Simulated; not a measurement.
`[SiH3][SiH]1C[SiH2]O1` and `F[SiH]1C[SiH2]O1` differ in one atom or group.

PBE0-D4/def2-TZVP geometries, multiplicity 1.

```csv
property,`[SiH3][SiH]1C[SiH2]O1`
HOMO–LUMO gap (PBE0/def2-TZVPP) / eV,6.95
LUMO energy (B3LYP/def2-TZVPP) / eV,-0.94
HOMO energy (PBE0/def2-TZVPP) / eV,-7.73
size of the dipole moment (PBE/def2-TZVPP) / D,1.51
LUMO energy (PBE0/def2-TZVPP) / eV,-0.78
HOMO–LUMO gap (PBE/def2-TZVPP) / eV,4.94
```

Q: Give the same properties after the change, and the shifts. (An estimate is asked.)

A: the program gave:
| property | `F[SiH]1C[SiH2]O1` | shift |
| --- | --- | --- |
| HOMO–LUMO gap (PBE0/def2-TZVPP) / eV | 8.20 | 1.25 |
| LUMO energy (B3LYP/def2-TZVPP) / eV | -0.46 | 0.48 |
| HOMO energy (PBE0/def2-TZVPP) / eV | -8.46 | -0.73 |
| size of the dipole moment (PBE/def2-TZVPP) / D | 2.08 | 0.57 |
| LUMO energy (PBE0/def2-TZVPP) / eV | -0.26 | 0.52 |
| HOMO–LUMO gap (PBE/def2-TZVPP) / eV | 6.08 | 1.14 |

With PBE0 the HOMO falls by 0.73 eV and the LUMO rises by 0.52 eV, so the gap widens by about 1.25 eV. PBE moves the HOMO by -0.62 eV and ωB97M-V by -0.85 eV. Dipoles are sizes alone; their direction can turn.

Positive LUMOs are unbound, so they and the gaps depend on the basis.

B3LYP here is the variant with VWN-RPA as its local correlation; programs differ in this.

Wall-clock times of runs on species here (10 to 13 atoms): PBE0-D4/def2-TZVPP single point (2 runs), 2.1 to 4.8 s each; wB97M-V/def2-TZVPP single point (2 runs), 8.5 to 17 s each; B97M-V/def2-TZVPP single point, 14 s; PBE0-D4/def2-TZVP relaxation (2 runs), 19 to 42 s each; PBE0-D4/def2-TZVP vibrational analysis, 3.9 min. They ran on 4 threads of Arm Neoverse V2. The hosts were shared, and the program was a development build.
